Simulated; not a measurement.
Program: an electronic-structure code.

input.yaml

```yaml
accuracy: low
crystal:
  lattice:
    - [6.468088, 0.0, 0.0]
    - [0.0, 6.468088, 0.0]
    - [0.0, 0.0, 6.468088]
  atoms:
    - { symbol: O, position: [0.90123117, 0.49591161, 0.98902368] }
    - { symbol: H, position: [0.92630012, 0.62582726, 0.91927246] }
    - { symbol: H, position: [1.0378942, 0.42849871, 0.99367273] }
    - { symbol: O, position: [0.51059889, 0.28450419, 0.95118729] }
    - { symbol: H, position: [0.64894562, 0.34870148, 0.91921843] }
    - { symbol: H, position: [0.4942596, 0.36011551, 1.0776224] }
    - { symbol: O, position: [0.27638735, 0.81740915, 0.3395646] }
    - { symbol: H, position: [0.14258717, 0.85349118, 0.29017792] }
    - { symbol: H, position: [0.38594844, 0.85079596, 0.23890172] }
    - { symbol: O, position: [0.50487562, 0.59578764, 0.67187605] }
    - { symbol: H, position: [0.41215714, 0.67309136, 0.58383706] }
    - { symbol: H, position: [0.44202154, 0.47601157, 0.73139916] }
    - { symbol: O, position: [0.59380896, 0.86303279, 0.0556533] }
    - { symbol: H, position: [0.53671975, 0.99994587, 0.02408225] }
    - { symbol: H, position: [0.58197944, 0.78653424, -0.06796935] }
    - { symbol: O, position: [0.67449352, 0.37998353, 0.35020831] }
    - { symbol: H, position: [0.79823548, 0.42584864, 0.2689401] }
    - { symbol: H, position: [0.66349187, 0.49390819, 0.45393584] }
    - { symbol: Zn, position: [0.21141687, 0.3149359, 0.36034771] }
    - { symbol: Cl, position: [0.02956434, 0.96471311, 0.80862208] }
    - { symbol: Cl, position: [0.8351614, 1.09029127, 0.60701688] }
basis:
  ecutwfc: 420.0
kpoints:
  mp_grid: { grid: [1, 1, 1] }
hamiltonian:
  xc: pbe
  dispersion: d3bj
scf:
  occupations: { method: fermi_dirac, width: 0.05 }
  lower_state_search: "off"
  max_iter: 5
md:
  timestep: 3.0
  n_steps: 25
  ensemble: nvt_nose_hoover
  temperature: 300.0
  initial_velocities: maxwell_boltzmann
  seed: 659265
  nose_hoover: { tau: 50.0, chain_length: 5 }
```

Run as:

```bash
$ dft run input.yaml --threads 1 --pin off --max-ram 3072MiB --backend cpu --events-out ev --progress --plain --runs-dir out
```

Question: Does this input run?

Answer: The run did not converge.

```
[...]
Error: did not converge after 5 iterations: dr2 = 2.30e-4 (threshold 2.10e-8), under the density mixer `msr1`, which `scf.mixing.algorithm: auto` chose by the deck's other keys (type `scf.mixing.algorithm: msr1` to keep it); raise `scf.max_iter`, which need not help a stalled SCF, or adjust the mixing (`scf.mixing`) or, under a smearing, its width (`scf.occupations.width`, in either direction: another width is another result); this run sums exchange and correlation on more points than the dense …
```

Timing: the PBE-D3(BJ) dynamics run behind this (21 atoms in its input) lasted 0.79 s of wall time on one thread of AMD EPYC 9R45 (Zen 5), with a peak memory of 0.41 GiB. The host was shared, and the program was a development build.
